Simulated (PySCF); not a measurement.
Problem. What does the PBE/def2-SV(P) structure of InChI=1S/C8H9N/c1-6-3-4-7(2)8(9)5-6/h3-5H,1-2,9H2 look like in three dimensions?

Solution. 
```
atom  x, y, z in Å
C1     2.8584   -1.0178   -0.4226
C2     1.6268   -0.4648   -0.1749
C3     1.5048    0.9283    0.2497
C4     0.2888    1.4927    0.4882
C5    -0.9643    0.7634    0.3101
C6    -2.1688    1.3978    0.4540
C7    -0.8488   -0.6657   -0.0569
N8    -2.0250   -1.3893   -0.2087
C9     0.3921   -1.2188   -0.2882
H10    3.7806   -0.4228   -0.3086
H11    2.9634   -2.0693   -0.7415
H12    2.4284    1.5194    0.3679
H13    0.2152    2.5490    0.7983
H14   -2.2120    2.4627    0.7400
H15   -3.1315    0.9021    0.2475
H16   -1.9092   -2.4013   -0.3116
H17   -2.7902   -1.1408    0.4251
H18    0.4633   -2.2864   -0.5604
```

Any rigid rotation of these coordinates is as good. Atoms count from 1 in this order. Of the pairs four or more bonds apart, H15···H17 is among the closest relative to their van der Waals radii: 2.08 Å, 87 % of the sum of Bondi's values. N8 (nitrogen bonded to C and 2 H) is pyramidal (angles 116.0°, 115.5° and 112.7°, sum 344.2°, 0.26 Å off the plane of its three neighbours). The 6-membered ring C2–C3–C4–C5–C7–C9 has internal angles of 116.5° to 123.0°; it is almost planar, 0.02 Å rms from its mean plane, widest ring torsion 4°. The C–C distances run from 1.362 Å (C3–C4, drawn aromatic) to 1.480 Å (C5–C7, drawn aromatic), a spread of 0.118 Å.

Bonds between heavy atoms (Å): C1=C2 1.373, C2–C3 1.462, C3–C4 1.362, C4–C5 1.461, C5=C6 1.369, C5–C7 1.480, C7–N8 1.389, C7–C9 1.378, C2–C9 1.451.

The calculation used PySCF 2.14.0, PBE/def2-SV(P) geometry optimisation, gas phase.

Whether it is a minimum is left open (no frequencies).

Timing: the PBE/def2-SV(P) geometry optimisation behind this (18 atoms in its input) took 69 s of wall time on one thread of Arm Neoverse V2, with a peak memory of 0.59 GiB. The host was shared with other jobs.
